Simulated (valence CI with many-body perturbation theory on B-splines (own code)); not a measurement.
E1 transitions of Db LXXII

Computed by configuration interaction combined with many-body perturbation theory (CI+MBPT): six valence electrons over a frozen Dirac-Fock core [Ar] 3d10, radial functions for each j: 9 s, 9 p, 8 d, 6 f, 3 g, 1 h, with the one-electron correlation potential Σ1 (screened to all orders), the two-electron term Σ2, the three-electron term Σ3, Breit, model QED; selected single and double excitations, second order for the rest, scaled by the run's own slope (own B-spline code, finite nucleus).

The last digits are not significant, and no measured levels were compared; by estimate large intervals hold to a few tenths of a per cent, small ones and those within an open d or f shell to about a per cent. Among the levels kept, up to 690 cm⁻¹ of a level comes from second order outside the variational space, and about a tenth of that is noise between levels of different J, which matters for small intervals.

Lines 101 to 150 of 154 in falling wavelength, among levels below 951.22 eV, chosen from the strongest by gf and those to the six lowest levels. Wavelengths and rates use the calculated energies. Electric multipoles are in the length gauge with retardation, E1 and E2 with the static RPA response of the core. Weak lines are less certain than strong ones. Lines between different terms over intervals too small for the method are left out, as are lines whose strength nearly cancels. The highest levels of a list are the least certain.

Levels are named by their leading jj configuration (3d3/2^4 stands for four electrons in 3d with j = 3/2), which in mixed levels can hold well under half, so a name can repeat and another be missing. Letters in brackets count levels of one name in rising energy.

```
λ vac (Å)                               Upper                           Lower   A (s⁻¹)  S (a.u.)
    31.63  (4s^2 4p1/2 4p3/2^2 4d3/2) J=3 [b]      (4s^2 4p1/2^2 4d3/2^2) J=2  3.61e+09  3.95e-04
    31.39  (4s^2 4p1/2 4p3/2^2 4d3/2) J=2 [c]      (4s^2 4p1/2^2 4d3/2^2) J=2  4.23e+09  3.23e-04
    31.23          (4s^2 4p1/2^2 4d5/2^2) J=2  (4s^2 4p1/2^2 4p3/2 4d5/2) J=1  9.83e+11  7.39e-02
    31.14  (4s^2 4p1/2 4p3/2^2 4d3/2) J=1 [b]      (4s^2 4p1/2^2 4d3/2^2) J=2  3.11e+08  1.39e-05
    31.11      (4s^2 4p1/2^2 4d3/2 4d5/2) J=3  (4s^2 4p1/2^2 4p3/2 4d3/2) J=3  3.37e+11  3.51e-02
    30.98          (4s^2 4p1/2^2 4d5/2^2) J=4  (4s^2 4p1/2^2 4p3/2 4d5/2) J=3  2.64e+12  3.49e-01
    30.87      (4s^2 4p1/2^2 4d3/2 4d5/2) J=4  (4s^2 4p1/2^2 4p3/2 4d3/2) J=3  3.55e+11  4.64e-02
    30.77      (4s^2 4p1/2^2 4p3/2 4d5/2) J=2      (4s^2 4p1/2^2 4p3/2^2) J=2  9.50e+11  6.83e-02
    30.71          (4s^2 4p1/2^2 4d5/2^2) J=2  (4s^2 4p1/2^2 4p3/2 4d5/2) J=3  3.64e+11  2.60e-02
    30.58      (4s^2 4p1/2^2 4d3/2 4d5/2) J=3  (4s^2 4p1/2^2 4p3/2 4d3/2) J=2  5.91e+11  5.83e-02
    30.57      (4s^2 4p1/2^2 4d3/2 4d5/2) J=2  (4s^2 4p1/2^2 4p3/2 4d3/2) J=3  2.97e+10  2.09e-03
    30.55      (4s^2 4p1/2^2 4d3/2 4d5/2) J=2  (4s^2 4p1/2^2 4p3/2 4d3/2) J=1  5.30e+11  3.73e-02
    30.19      (4s^2 4p1/2^2 4d3/2 4d5/2) J=1  (4s^2 4p1/2^2 4p3/2 4d3/2) J=1  6.99e+11  2.85e-02
    30.18          (4s^2 4p1/2^2 4d5/2^2) J=0  (4s^2 4p1/2^2 4p3/2 4d5/2) J=1  3.08e+12  4.18e-02
    30.16      (4s^2 4p1/2^2 4p3/2 4d5/2) J=1      (4s^2 4p1/2^2 4p3/2^2) J=0  1.51e+12  6.12e-02
    30.08      (4s^2 4p1/2^2 4d3/2 4d5/2) J=1  (4s^2 4p1/2^2 4p3/2 4d3/2) J=0  7.43e+11  3.00e-02
    30.05      (4s^2 4p1/2^2 4d3/2 4d5/2) J=2  (4s^2 4p1/2^2 4p3/2 4d3/2) J=2  7.12e+11  4.77e-02
    29.72      (4s^2 4p1/2^2 4d3/2 4d5/2) J=1  (4s^2 4p1/2^2 4p3/2 4d3/2) J=2  9.05e+10  3.52e-03
    29.59      (4s^2 4p1/2^2 4p3/2 4d5/2) J=3      (4s^2 4p1/2^2 4p3/2^2) J=2  2.67e+12  2.39e-01
    29.54          (4s^2 4p1/2^2 4d5/2^2) J=2  (4s^2 4p1/2^2 4p3/2 4d5/2) J=2  1.75e+12  1.11e-01
    29.23          (4s^2 4p1/2^2 4d5/2^2) J=4  (4s^2 4p1/2^2 4p3/2 4d5/2) J=4  6.54e+11  7.25e-02
    29.12      (4s^2 4p1/2^2 4p3/2 4d5/2) J=1      (4s^2 4p1/2^2 4p3/2^2) J=2  1.77e+11  6.48e-03
    29.11      (4s^2 4p1/2^2 4p3/2 4f5/2) J=3  (4s^2 4p1/2^2 4p3/2 4d3/2) J=3  7.86e+10  6.69e-03
    28.71      (4s^2 4p1/2^2 4p3/2 4f5/2) J=2  (4s^2 4p1/2^2 4p3/2 4d3/2) J=3  5.42e+10  3.16e-03
    28.69      (4s^2 4p1/2^2 4p3/2 4f5/2) J=2  (4s^2 4p1/2^2 4p3/2 4d3/2) J=1  1.16e+12  6.76e-02
    28.64      (4s^2 4p1/2^2 4p3/2 4f5/2) J=3  (4s^2 4p1/2^2 4p3/2 4d3/2) J=2  1.63e+12  1.32e-01
    28.54      (4s^2 4p1/2^2 4p3/2 4f5/2) J=1  (4s^2 4p1/2^2 4p3/2 4d3/2) J=1  5.33e+11  1.84e-02
    28.44      (4s^2 4p1/2^2 4p3/2 4f5/2) J=1  (4s^2 4p1/2^2 4p3/2 4d3/2) J=0  6.16e+11  2.10e-02
    28.26      (4s^2 4p1/2^2 4p3/2 4f5/2) J=2  (4s^2 4p1/2^2 4p3/2 4d3/2) J=2  2.00e+11  1.11e-02
    28.15      (4s^2 4p1/2^2 4p3/2 4f5/2) J=4  (4s^2 4p1/2^2 4p3/2 4d3/2) J=3  2.60e+12  2.58e-01
    28.11      (4s^2 4p1/2^2 4p3/2 4f5/2) J=1  (4s^2 4p1/2^2 4p3/2 4d3/2) J=2  6.80e+10  2.24e-03
    26.42      (4s^2 4p1/2^2 4p3/2 4f7/2) J=3  (4s^2 4p1/2^2 4p3/2 4d3/2) J=3  3.95e+09  2.52e-04
    26.33      (4s^2 4p1/2^2 4p3/2 4f7/2) J=4  (4s^2 4p1/2^2 4p3/2 4d3/2) J=3  2.29e+11  1.85e-02
    26.04      (4s^2 4p1/2^2 4p3/2 4f7/2) J=3  (4s^2 4p1/2^2 4p3/2 4d3/2) J=2  8.60e+09  5.24e-04
    25.73      (4s^2 4p1/2^2 4p3/2 4f7/2) J=2  (4s^2 4p1/2^2 4p3/2 4d3/2) J=3  4.92e+09  2.07e-04
    25.71      (4s^2 4p1/2^2 4p3/2 4f7/2) J=2  (4s^2 4p1/2^2 4p3/2 4d3/2) J=1  6.90e+09  2.89e-04
    25.36      (4s^2 4p1/2^2 4p3/2 4f7/2) J=2  (4s^2 4p1/2^2 4p3/2 4d3/2) J=2  2.06e+09  8.30e-05
    22.88          (4s^2 4p1/2^2 4d5/2^2) J=4  (4s^2 4p1/2^2 4p3/2 4d3/2) J=3  3.21e+09  1.71e-04
    22.73          (4s^2 4p1/2^2 4d5/2^2) J=2  (4s^2 4p1/2^2 4p3/2 4d3/2) J=3  1.68e+09  4.87e-05
    22.72          (4s^2 4p1/2^2 4d5/2^2) J=2  (4s^2 4p1/2^2 4p3/2 4d3/2) J=1  1.58e+08  4.58e-06
    22.44          (4s^2 4p1/2^2 4d5/2^2) J=2  (4s^2 4p1/2^2 4p3/2 4d3/2) J=2  1.01e+09  2.81e-05
    22.16          (4s^2 4p1/2^2 4d5/2^2) J=0  (4s^2 4p1/2^2 4p3/2 4d3/2) J=1  8.60e+08  4.62e-06
    14.79            (4s 4p1/2^2 4p3/2^3) J=2      (4s^2 4p1/2^2 4p3/2^2) J=2  6.90e+12  5.51e-02
    14.69            (4s 4p1/2^2 4p3/2^3) J=1      (4s^2 4p1/2^2 4p3/2^2) J=0  4.00e+12  1.88e-02
    14.44            (4s 4p1/2^2 4p3/2^3) J=1      (4s^2 4p1/2^2 4p3/2^2) J=2  8.98e+12  4.01e-02
    13.95  (4s^2 4p1/2 4p3/2^2 4d3/2) J=1 [a]      (4s^2 4p1/2^2 4p3/2^2) J=0  3.73e+11  1.50e-03
    13.73  (4s^2 4p1/2 4p3/2^2 4d3/2) J=2 [a]      (4s^2 4p1/2^2 4p3/2^2) J=2  4.77e+09  3.04e-05
    13.72  (4s^2 4p1/2 4p3/2^2 4d3/2) J=1 [a]      (4s^2 4p1/2^2 4p3/2^2) J=2  7.84e+11  3.00e-03
    13.63  (4s^2 4p1/2 4p3/2^2 4d3/2) J=3 [a]      (4s^2 4p1/2^2 4p3/2^2) J=2  2.65e+11  2.32e-03
    13.40  (4s^2 4p1/2 4p3/2^2 4d3/2) J=2 [b]      (4s^2 4p1/2^2 4p3/2^2) J=2  1.08e+12  6.42e-03
```

Cost: the run behind this took 11 min of wall time on one thread of Intel Xeon at 2.3 GHz. The host was shared with other jobs.
